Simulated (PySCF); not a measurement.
CH7GeOP: core ionisation energies

Species: CH₇GeOP.
Atom-mapped SMILES: `[CH3:1][O:2][GeH2:3][PH2:4]`

Cartesian coordinates in Å at the PBE0-D3(BJ)/def2-SVP level; atoms count from 1:
```
atom  x, y, z in Å
C1    -1.936    0.331    0.005
O2    -0.620    0.664    0.340
Ge3    0.719   -0.366   -0.233
P4     2.604    0.655    0.637
H5    -2.108    0.316   -1.090
H6    -2.242   -0.655    0.406
H7    -2.610    1.089    0.435
H8     0.548   -1.788    0.349
H9     0.661   -0.426   -1.778
H10    3.473   -0.112   -0.202
H11    2.535    1.735   -0.295
```

Method used: PySCF 2.14.0, delta-SCF UKS SCAN, pcX-2 on the ionised atom, pcseg-1 elsewhere, spin-free X2C. Each binding energy is the total energy of the core-ionised species, with the hole localised on one atom, minus that of the ground state; both are solved self-consistently, so orbital relaxation is included.

Problem. List the computed XPS lines with their assignment.

Solution. 
| atom(s) | environment | level | binding energy (eV) | 2p1/2 (eV) | count |
| --- | --- | --- | --- | --- | --- |
| P4 | three-coordinate phosphorus | P 2p3/2 | 136.50 | 137.39 | 1 |
| C1 | methoxy carbon | C 1s | 292.13 | – | 1 |
| O2 | oxygen bonded to C and Ge | O 1s | 537.50 | – | 1 |
| P4 | three-coordinate phosphorus | P 1s | 2150.04 | – | 1 |

Problem. What is the longest wavelength that can ionise P 2p3/2 of P4 vertically?

Solution. λ = hc/E = 12398.42 eV Å / 136.50 eV = 90.831 Å.

Problem. Express the binding energy of P 2p3/2 of P4 in atomic units and per mole.

Solution. 136.50 eV = 5.0163 Eh = 13170 kJ/mol.

For 2p shells one spin-free hole was relaxed; a mean-field spin–orbit operator and the ground-state splitting of the three 2p orbitals were then diagonalised within the shell. The shell's mean is (2 × 2p3/2 + 2p1/2)/3, and the degeneracies 2j + 1 give areas of 2:1. 2p1/2 minus 2p3/2 (ligand field included): P 0.89 eV. No level of germanium is listed. One conformer (not necessarily the lowest) at the PBE0-D3(BJ)/def2-SVP geometry, without solvent, vibrations or thermal averaging.

Time and hardware: the PySCF run behind this (11 atoms in its input) took 22 s of wall time on one thread (processor not recorded).
